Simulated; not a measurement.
# Nudged elastic band run: GeH6OSe

Input:

```yaml
crystal:
  periodic: [false, false, false]
  atoms:
    - { symbol: Ge, position_ang: [-1.082481, 0.521403, -0.733097] }
    - { symbol: O, position_ang: [0.178057, 1.158025, 0.378207] }
    - { symbol: H, position_ang: [-0.331112, 0.236111, -2.034934] }
    - { symbol: H, position_ang: [-1.714646, -0.752182, -0.140785] }
    - { symbol: H, position_ang: [-2.160496, 1.608405, -0.922971] }
    - { symbol: H, position_ang: [1.565042, -0.339686, 0.521415] }
    - { symbol: Se, position_ang: [2.237445, -1.641845, 0.308045] }
    - { symbol: H, position_ang: [-0.178786, 1.47452, 1.215266] }
    - { symbol: H, position_ang: [1.486879, -2.264754, 1.408754] }
basis:
  gaussian: { orbitals: def2-SVP }
hamiltonian:
  xc: pbe0
  dispersion: d4
neb:
  order_check: false
  images: 7
  f_tol: 0.05
  max_iterations: 51
  final_atoms:
    - { symbol: Ge, position_ang: [-0.63856664, -0.2642157, -1.0205549] }
    - { symbol: O, position_ang: [0.36459929, 1.64427925, 1.40027744] }
    - { symbol: H, position_ang: [-1.17484465, -1.1931888, -2.12715459] }
    - { symbol: H, position_ang: [-1.56842193, -0.33423635, 0.19752421] }
    - { symbol: H, position_ang: [-0.45970872, 1.15832811, -1.55336115] }
    - { symbol: H, position_ang: [1.03450697, 0.98100251, 1.17859217] }
    - { symbol: Se, position_ang: [1.54046906, -1.00125049, -0.42730699] }
    - { symbol: H, position_ang: [-0.13138751, 1.21788759, 2.10692512] }
    - { symbol: H, position_ang: [1.03325614, -2.20860912, 0.24495867] }
  initial_path:
    images:
      - { positions_ang: [[-1.082481, 0.521403, -0.733097], [0.178057, 1.158025, 0.378207], [-0.331112, 0.236111, -2.034934], [-1.714646, -0.752182, -0.140785], [-2.160496, 1.608405, -0.922971], [1.565042, -0.339686, 0.521415], [2.237445, -1.641845, 0.308045], [-0.178786, 1.47452, 1.215266], [1.486879, -2.264754, 1.408754]] }
      - { positions_ang: [[-0.98909035, 0.40719757, -0.75029037], [0.16184612, 1.1478488, 0.51361482], [-0.4403891, -0.02574341, -2.04395618], [-1.72689484, -0.68654845, -0.07544373], [-1.83494606, 1.57494685, -1.01370268], [1.47310156, -0.13946963, 0.61553018], [2.12900412, -1.49390974, 0.16874398], [-0.17887831, 1.40996495, 1.36778966], [1.40614884, -2.19428995, 1.21761431]] }
      - { positions_ang: [[-0.8956997, 0.29299214, -0.76748374], [0.14563525, 1.1376726, 0.64902264], [-0.54966619, -0.28759781, -2.05297835], [-1.73914367, -0.62091489, -0.01010245], [-1.50939612, 1.54148871, -1.10443436], [1.38116113, 0.06074673, 0.70964536], [2.02056324, -1.34597447, 0.02944297], [-0.17897062, 1.3454099, 1.52031333], [1.32541869, -2.12382591, 1.02647462]] }
      - { positions_ang: [[-0.80230905, 0.17878671, -0.78467711], [0.12942437, 1.1274964, 0.78443045], [-0.65894329, -0.54945222, -2.06200053], [-1.75139251, -0.55528134, 0.05523882], [-1.18384618, 1.50803056, -1.19516604], [1.28922069, 0.2609631, 0.80376054], [1.91212236, -1.19803921, -0.10985805], [-0.17906293, 1.28085485, 1.67283699], [1.24468853, -2.05336186, 0.83533493]] }
      - { positions_ang: [[-0.7089184, 0.06458128, -0.80187048], [0.1132135, 1.11732021, 0.91983827], [-0.76822039, -0.81130662, -2.0710227], [-1.76364135, -0.48964778, 0.12058009], [-0.85829624, 1.47457241, -1.28589772], [1.19728026, 0.46117946, 0.89787572], [1.80368148, -1.05010394, -0.24915906], [-0.17915524, 1.2162998, 1.82536065], [1.16395837, -1.98289781, 0.64419524]] }
      - { positions_ang: [[-0.69133046, -0.01761797, -0.85654159], [0.17605994, 1.24905997, 1.03994806], [-0.86987646, -0.90677717, -2.08505568], [-1.71483649, -0.45079493, 0.13981612], [-0.75864936, 1.39551134, -1.35276358], [1.15658694, 0.59113523, 0.96805483], [1.73787838, -1.03789058, -0.29369604], [-0.16721331, 1.21669675, 1.89575177], [1.13128281, -2.03932564, 0.5443861]] }
      - { positions_ang: [[-0.67374252, -0.09981721, -0.91121269], [0.23890639, 1.38079973, 1.16005786], [-0.97153252, -1.00224771, -2.09908865], [-1.66603164, -0.41194207, 0.15905215], [-0.65900248, 1.31645026, -1.41962943], [1.11589362, 0.72109099, 1.03823395], [1.67207527, -1.02567722, -0.33823302], [-0.15527138, 1.2170937, 1.96614289], [1.09860725, -2.09575347, 0.44457696]] }
      - { positions_ang: [[-0.65615458, -0.18201646, -0.9658838], [0.30175284, 1.51253949, 1.28016765], [-1.07318859, -1.09771825, -2.11312162], [-1.61722678, -0.37308921, 0.17828818], [-0.5593556, 1.23738918, -1.48649529], [1.07520029, 0.85104675, 1.10841306], [1.60627217, -1.01346385, -0.38277], [-0.14332944, 1.21749064, 2.03653401], [1.0659317, -2.1521813, 0.34476781]] }
      - { positions_ang: [[-0.63856664, -0.2642157, -1.0205549], [0.36459929, 1.64427925, 1.40027744], [-1.17484465, -1.1931888, -2.12715459], [-1.56842193, -0.33423635, 0.19752421], [-0.45970872, 1.15832811, -1.55336115], [1.03450697, 0.98100251, 1.17859217], [1.54046906, -1.00125049, -0.42730699], [-0.13138751, 1.21788759, 2.10692512], [1.03325614, -2.20860912, 0.24495867]] }
```

Run as:

```bash
$ dft run input.yaml --threads 2 --pin off --max-ram 3072MiB --backend cpu --events-out ev --progress --plain --runs-dir out
```

Output, in part (warnings, iteration lines, the closing report on the highest movable image, with atoms numbered from 0):

```
NEB end point (image 0): max|allowed force component| = 2.817e-2 eV/Å (the criterion of neb.relax_end_points is 1.000e-2)
NEB end point (image 8): max|allowed force component| = 2.956e-2 eV/Å (the criterion of neb.relax_end_points is 1.000e-2)
NEB iter   1: max|band force component| = 4.218e0 eV/Å  barrier→ = 1.8876 eV  barrier← = 2.3141 eV  Δτ_max = 0.2000 Å  (225 SCF iters)
NEB iter   2: max|band force component| = 1.694e0 eV/Å  barrier→ = 1.2310 eV  barrier← = 1.6575 eV  Δτ_max = 0.1926 Å  (203 SCF iters)
NEB iter   3: max|band force component| = 9.552e-1 eV/Å  barrier→ = 1.0366 eV  barrier← = 1.4630 eV  Δτ_max = 0.1960 Å  (197 SCF iters)
NEB iter   4: max|band force component| = 9.173e-1 eV/Å  barrier→ = 0.9417 eV  barrier← = 1.3681 eV  Δτ_max = 0.1949 Å  (189 SCF iters)
NEB iter   5: max|band force component| = 5.492e-1 eV/Å  barrier→ = 0.8232 eV  barrier← = 1.2496 eV  Δτ_max = 0.2000 Å  (186 SCF iters)
NEB iter   6: max|band force component| = 1.873e0 eV/Å  barrier→ = 0.8782 eV  barrier← = 1.3046 eV  Δτ_max = 0.1001 Å  (194 SCF iters)
NEB iter   7: max|band force component| = 1.576e0 eV/Å  barrier→ = 0.9368 eV  barrier← = 1.3633 eV  Δτ_max = 0.0501 Å  (185 SCF iters)
NEB iter   8: max|band force component| = 7.706e-1 eV/Å  barrier→ = 0.9397 eV  barrier← = 1.3661 eV  CI = image 3  Δτ_max = 0.1023 Å  (175 SCF iters)
NEB iter   9: max|band force component| = 4.537e-1 eV/Å  barrier→ = 0.8212 eV  barrier← = 1.2477 eV  CI = image 3  Δτ_max = 0.1004 Å  (180 SCF iters)
NEB iter  10: max|band force component| = 3.966e-1 eV/Å  barrier→ = 0.7585 eV  barrier← = 1.1850 eV  CI = image 3  Δτ_max = 0.1007 Å  (169 SCF iters)
NEB iter  11: max|band force component| = 4.312e-1 eV/Å  barrier→ = 0.7418 eV  barrier← = 1.1683 eV  CI = image 3  Δτ_max = 0.0505 Å  (177 SCF iters)
NEB iter  12: max|band force component| = 6.190e-1 eV/Å  barrier→ = 0.7567 eV  barrier← = 1.1832 eV  CI = image 3  Δτ_max = 0.0498 Å  (169 SCF iters)
NEB iter  13: max|band force component| = 4.883e-1 eV/Å  barrier→ = 0.7616 eV  barrier← = 1.1880 eV  CI = image 3  Δτ_max = 0.1006 Å  (171 SCF iters)
NEB iter  14: max|band force component| = 6.889e-1 eV/Å  barrier→ = 0.7550 eV  barrier← = 1.1815 eV  CI = image 3  Δτ_max = 0.0507 Å  (181 SCF iters)
NEB iter  15: max|band force component| = 1.622e-1 eV/Å  barrier→ = 0.7511 eV  barrier← = 1.1776 eV  CI = image 3  Δτ_max = 0.0991 Å  (171 SCF iters)
NEB iter  16: max|band force component| = 1.604e-1 eV/Å  barrier→ = 0.7593 eV  barrier← = 1.1858 eV  CI = image 3  Δτ_max = 0.0499 Å  (175 SCF iters)
NEB iter  17: max|band force component| = 1.312e-1 eV/Å  barrier→ = 0.7502 eV  barrier← = 1.1767 eV  CI = image 3  Δτ_max = 0.1002 Å  (171 SCF iters)
NEB iter  18: max|band force component| = 1.925e-1 eV/Å  barrier→ = 0.7505 eV  barrier← = 1.1770 eV  CI = image 3  Δτ_max = 0.0500 Å  (164 SCF iters)
NEB iter  19: max|band force component| = 9.011e-2 eV/Å  barrier→ = 0.7504 eV  barrier← = 1.1769 eV  CI = image 3  Δτ_max = 0.1005 Å  (162 SCF iters)
NEB iter  20: max|band force component| = 1.255e0 eV/Å  barrier→ = 0.7503 eV  barrier← = 1.1768 eV  CI = image 3  Δτ_max = 0.0503 Å  (163 SCF iters)
NEB iter  21: max|band force component| = 1.795e-1 eV/Å  barrier→ = 0.7502 eV  barrier← = 1.1767 eV  CI = image 3  Δτ_max = 0.0994 Å  (159 SCF iters)
NEB iter  22: max|band force component| = 5.805e-2 eV/Å  barrier→ = 0.7502 eV  barrier← = 1.1767 eV  CI = image 3  Δτ_max = 0.1971 Å  (156 SCF iters)
NEB iter  23: max|band force component| = 4.736e-1 eV/Å  barrier→ = 0.7502 eV  barrier← = 1.1767 eV  CI = image 3  Δτ_max = 0.1001 Å  (162 SCF iters)
NEB iter  24: max|band force component| = 2.145e-1 eV/Å  barrier→ = 0.7502 eV  barrier← = 1.1767 eV  CI = image 3  Δτ_max = 0.2000 Å  (154 SCF iters)
NEB iter  25: max|band force component| = 5.928e0 eV/Å  barrier→ = 0.7502 eV  barrier← = 1.1767 eV  CI = image 3  Δτ_max = 0.1082 Å  (168 SCF iters)
NEB iter  26: max|band force component| = 2.784e0 eV/Å  barrier→ = 0.7502 eV  barrier← = 1.1767 eV  CI = image 3  Δτ_max = 0.2000 Å  (158 SCF iters)
NEB iter  27: max|band force component| = 8.987e-1 eV/Å  barrier→ = 0.7502 eV  barrier← = 1.1767 eV  CI = image 3  Δτ_max = 0.1928 Å  (165 SCF iters)
NEB iter  28: max|band force component| = 6.462e-1 eV/Å  barrier→ = 0.7502 eV  barrier← = 1.1767 eV  CI = image 3  Δτ_max = 0.1997 Å  (163 SCF iters)
NEB iter  29: max|band force component| = 9.360e-1 eV/Å  barrier→ = 0.7502 eV  barrier← = 1.1767 eV  CI = image 3  Δτ_max = 0.1025 Å  (160 SCF iters)
NEB iter  30: max|band force component| = 7.525e-1 eV/Å  barrier→ = 0.7502 eV  barrier← = 1.1767 eV  CI = image 3  Δτ_max = 0.0992 Å  (156 SCF iters)
NEB iter  31: max|band force component| = 1.894e-1 eV/Å  barrier→ = 0.7502 eV  barrier← = 1.1767 eV  CI = image 3  Δτ_max = 0.1991 Å  (155 SCF iters)
NEB iter  32: max|band force component| = 2.885e-1 eV/Å  barrier→ = 0.7502 eV  barrier← = 1.1767 eV  CI = image 3  Δτ_max = 0.1036 Å  (158 SCF iters)
NEB iter  33: max|band force component| = 2.351e-1 eV/Å  barrier→ = 0.7502 eV  barrier← = 1.1767 eV  CI = image 3  Δτ_max = 0.0996 Å  (157 SCF iters)
NEB iter  34: max|band force component| = 1.083e-1 eV/Å  barrier→ = 0.7502 eV  barrier← = 1.1767 eV  CI = image 3  Δτ_max = 0.0700 Å  (160 SCF iters)
NEB iter  35: max|band force component| = 2.176e-1 eV/Å  barrier→ = 0.7502 eV  barrier← = 1.1767 eV  CI = image 3  Δτ_max = 0.0356 Å  (151 SCF iters)
NEB iter  36: max|band force component| = 1.795e-1 eV/Å  barrier→ = 0.7502 eV  barrier← = 1.1767 eV  CI = image 3  Δτ_max = 0.0352 Å  (149 SCF iters)
NEB iter  37: max|band force component| = 1.212e-1 eV/Å  barrier→ = 0.7502 eV  barrier← = 1.1767 eV  CI = image 3  Δτ_max = 0.0353 Å  (150 SCF iters)
NEB iter  38: max|band force component| = 5.700e-2 eV/Å  barrier→ = 0.7502 eV  barrier← = 1.1767 eV  CI = image 3  Δτ_max = 0.0706 Å  (149 SCF iters)
NEB iter  39: max|band force component| = 1.164e-1 eV/Å  barrier→ = 0.7502 eV  barrier← = 1.1767 eV  CI = image 3  Δτ_max = 0.0353 Å  (147 SCF iters)
NEB iter  40: max|band force component| = 3.667e-2 eV/Å  barrier→ = 0.7502 eV  barrier← = 1.1767 eV  CI = image 3  Δτ_max = 0.0000 Å  (326 SCF iters)
Total energy: -123978.20826603 eV, -4556.1151183287 hartree
Atom 0 at    -0.748542     0.125253    -0.712751 Å, force     0.000008    -0.000032    -0.000069 eV/Å
Atom 1 at     0.452328     1.158511     0.475350 Å, force    -0.000033    -0.000047     0.000175 eV/Å
Atom 2 at    -0.185736     0.056617    -2.128737 Å, force    -0.000022    -0.000012     0.000023 eV/Å
Atom 3 at    -1.487398    -1.075552    -0.115970 Å, force     0.000014     0.000028     0.000004 eV/Å
Atom 4 at    -1.754861     1.316178    -0.655112 Å, force     0.000012    -0.000005    -0.000008 eV/Å
Atom 5 at     1.154193     0.362919     0.662764 Å, force     0.000010    -0.000016    -0.000072 eV/Å
Atom 6 at     1.629105    -1.417653     0.060449 Å, force    -0.000003     0.000020    -0.000003 eV/Å
Atom 7 at     0.065083     1.549965     1.274018 Å, force     0.000011     0.000075    -0.000045 eV/Å
Atom 8 at     0.875731    -2.076241     1.139890 Å, force     0.000003    -0.000010    -0.000005 eV/Å
Dipole moment:    -0.594939     0.564734     0.316821 e Å
```

The forces met the threshold. A vibrational analysis at the climbing image gives one clearly imaginary mode, 190i cm⁻¹: a first-order saddle point. The orbitals stay closed-shell, which can raise the energy where a bond breaks towards radicals; this wasn't checked here.

Final band (atoms are numbered from 1 in the order of the input):

```json
{"image": "0", "path coordinate (Å)": "0.00", "energy (eV)": "0.00", "Ge1–O2 (Å)": "1.80", "H6–Se7 (Å)": "1.48", "Ge1–Se7 (Å)": "4.10"}
{"image": "1", "path coordinate (Å)": "0.65", "energy (eV)": "0.01", "Ge1–O2 (Å)": "1.80", "H6–Se7 (Å)": "1.48", "Ge1–Se7 (Å)": "3.84"}
{"image": "2", "path coordinate (Å)": "1.29", "energy (eV)": "0.26", "Ge1–O2 (Å)": "1.83", "H6–Se7 (Å)": "1.53", "Ge1–Se7 (Å)": "3.30"}
{"image": "3", "path coordinate (Å)": "1.94", "energy (eV)": "0.75", "Ge1–O2 (Å)": "1.98", "H6–Se7 (Å)": "1.94", "Ge1–Se7 (Å)": "2.94"}
{"image": "4", "path coordinate (Å)": "3.85", "energy (eV)": "-0.34", "Ge1–O2 (Å)": "3.19", "H6–Se7 (Å)": "2.45", "Ge1–Se7 (Å)": "2.38"}
{"image": "5", "path coordinate (Å)": "5.76", "energy (eV)": "-0.34", "Ge1–O2 (Å)": "3.56", "H6–Se7 (Å)": "2.66", "Ge1–Se7 (Å)": "2.38"}
{"image": "6", "path coordinate (Å)": "7.68", "energy (eV)": "-0.34", "Ge1–O2 (Å)": "3.80", "H6–Se7 (Å)": "2.83", "Ge1–Se7 (Å)": "2.37"}
{"image": "7", "path coordinate (Å)": "9.60", "energy (eV)": "-0.37", "Ge1–O2 (Å)": "3.32", "H6–Se7 (Å)": "2.80", "Ge1–Se7 (Å)": "2.37"}
{"image": "8", "path coordinate (Å)": "11.51", "energy (eV)": "-0.43", "Ge1–O2 (Å)": "3.24", "H6–Se7 (Å)": "2.60", "Ge1–Se7 (Å)": "2.38"}
```

The run took 13 min on 2 threads of Arm Neoverse V2 (shared host), peak memory 0.28 GiB.
